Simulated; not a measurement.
Reactions of CH$_{4}$BrClSi (`ClC[SiH2]Br`).

Computed with an electronic-structure code on PBE0-D4/def2-TZVP structures; ΔE is electronic, products minus reactants. CCSD(T)/CBS adds triple-zeta CCSD(T) − MP2 to the extrapolated MP2 energy (def2 sets, frozen cores). This one scheme is used for every species, atoms too. Open shells (•) are unrestricted, without spin–orbit coupling. Spin–orbit coupling would lower the free atoms: a little for C, Cl, Si; clearly for Br. def2 core potentials past Kr. Bonds to Br, Te are less sure, by a few kJ/mol each and by 10 to 20 or more in all where they break to atoms, as the def2 sets lack core-valence functions. Scalar relativity is left out up to krypton. Each species was taken in one conformer, which may not be the lowest.

Task: Order these by ΔE at CCSD(T)/CBS, lowest first. (An estimate is asked.)
A. `ClC[SiH2]Br` + SiH₄ → `[SiH3][SiH2]CCl` + HBr
B. `ClC[SiH2]Br` → Br• + C• + Cl• + 4 H• + Si•
C. `ClC[SiH2]Br` + H₂Te → `ClC[SiH2][TeH]` + HBr
D. `ClC[SiH2]Br` + HBr → `BrC[SiH2]Br` + HCl
E. `ClC[SiH2]Br` + H₂O → `O[SiH2]CCl` + HBr
F. `ClC[SiH2]Br` → `[CH2]` (triplet) + `Cl[SiH2]Br`
G. `ClC[SiH2]Br` → `ClCBr` + `[SiH2]`

Result: D (-20.5 kJ/mol), E (+2.2 kJ/mol), C (+27.5 kJ/mol), A (+96.4 kJ/mol), F (+308.2 kJ/mol), G (+388.7 kJ/mol), B (+2543.9 kJ/mol).

Largest T1 diagnostic: 0.014, for `[SiH2]`.

Wall times of runs on species here (2 to 11 atoms): PBE0-D4/def2-TZVP vibrational analysis (10 runs), 0.8 s to 2.3 min each; PBE0-D4/def2-TZVP relaxation (14 runs), 0.65 to 36 s each. They ran on 2 to 4 threads of various AMD EPYC and Arm Neoverse processors (where recorded). Some hosts were shared with other jobs. The program was a development build.
